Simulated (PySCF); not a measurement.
Cost against size for one kind of job: GIAO PBE0/pcSseg-1 NMR shielding, non-relativistic, gas phase (PySCF); work: shieldings, charges and field gradients. Hardware: one thread, Arm Neoverse V1 (aarch64), shared host. Other jobs ran on the host; a repeat could differ by tens of per cent or more.

```tsv
species (SMILES)	atoms	electrons	basis functions	SCF cycles	wall time
C=C[Si@@H](Cl)[SiH2]C#N	13	76	170	13	23 s
C=[C](C)[Ge@@H]([NH2])[Br]	14	100	190	12	31 s
C=C[CH2][Ge@H]([NH2])[Br]	14	100	190	12	?
CO/C(=C\Cl)[CH2][GeH2][CH3]	19	98	222	12	55 s
[SiH3][SiH2]/C(Cl)=C/CB(Cl)Cl	17	110	228	14	58 s
C[SiH2][C@H](F)C#C[SiH2]C(C)=O	21	92	239	16	69 s
C#C[SiH2]O[Si@H](OC)[O][GeH3]	19	112	241	13	57 s
```

Q: Estimate the withheld figures.

A: `C=C[CH2][Ge@H]([NH2])[Br]`: 30 s.

Q: Which species took longest, and how many times the shortest run?

A: `C[SiH2][C@H](F)C#C[SiH2]C(C)=O`, at 69 s: about 3 times the shortest (23 s).
